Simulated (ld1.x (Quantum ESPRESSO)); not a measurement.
# iodine: ultrasoft pseudisation with PBEsol, scalar-relativistic reference atom.

Input for ld1.x (Quantum ESPRESSO) 7.5:

```
&input
   title='I', zed=53., rel=1, dft='PBESOL', iswitch=3,
   config='[Kr] 4d10 5s2 5p4',
   nld=2, rlderiv=2.65, eminld=-4.0, emaxld=5.0, deld=0.02
 /
 &inputp
   pseudotype=3, tm=.true., lloc=-2, rcloc=2.10,
   nlcc=.true., new_core_ps=.true., rcore=0.75,
   file_pseudopw='I.UPF', file_wfcaegen='ae.wfc', file_wfcncgen='nc.wfc', file_beta='beta', file_chi='chi', file_wfcusgen='us.wfc'
 /
4
5S  1  0   2.00   0.00  1.25  1.55  0.0
5S  1  0   0.00  -1.45  1.25  1.55  0.0
5P  2  1   4.00   0.00  1.90  2.45  0.0
5P  2  1   0.00  -0.60  1.90  2.45  0.0
 &test
   configts(1)='5s2 5p4'
 /
```

Command:

```bash
ld1.x < I.in > I.out
```

Output (shortened: banner, matrices, multipoles, cross overlaps and the repeated all-electron block are left out):

```
[... start of the log left out ...]
      Wfc-us  5P rcutus= 2.471  Estimated cut-off energy=    12.90 Ry

      Wfc   5P  rcut= 1.877  Using Troullier-Martins method
      Wfc-us  5P rcutus= 2.471  Estimated cut-off energy=    14.37 Ry

       Warning: n=1, l=0 expected 0 nodes, found 1
       Setting wfc to zero for this iteration
       (This warning will only be printed once per wavefunction)

       Zero norm: self consistency problem; state:  1 (l=  0, j=0.0)

     ------------------- End of pseudopotential generation -------------------

     Computing logarithmic derivative in   2.64713
       Zero norm: self consistency problem; state:  1 (l=  0, j=0.0)
       Zero norm: self consistency problem; state:  1 (l=  0, j=0.0)
       Zero norm: self consistency problem; state:  1 (l=  0, j=0.0)

       Warning: n=2, l=1 expected 0 nodes, found 1
       Setting wfc to zero for this iteration
       (This warning will only be printed once per wavefunction)

       Zero norm: self consistency problem; state:  2 (l=  1, j=0.0)
       Zero norm: self consistency problem; state:  1 (l=  0, j=0.0)
       Zero norm: self consistency problem; state:  2 (l=  1, j=0.0)
       Zero norm: self consistency problem; state:  1 (l=  0, j=0.0)
       Zero norm: self consistency problem; state:  2 (l=  1, j=0.0)
       Zero norm: self consistency problem; state:  1 (l=  0, j=0.0)
       Zero norm: self consistency problem; state:  2 (l=  1, j=0.0)

 %%%%%%%%%%%%%%%%%%%%%%%%%%%%%%%%%%%%%%%%%%%%%%%%%%%%%%%%%%%%%%%%%%%%%%%%%%%%%%
     Error in routine run_pseudo (1):
     Errors in PS-KS equation
 %%%%%%%%%%%%%%%%%%%%%%%%%%%%%%%%%%%%%%%%%%%%%%%%%%%%%%%%%%%%%%%%%%%%%%%%%%%%%%

     stopping ...
```

The run stopped because the pseudo-atom solver did not find the valence states with the expected number of nodes, which is the usual sign of a ghost state.

The run took about 0.42 s on one core of a shared server CPU.
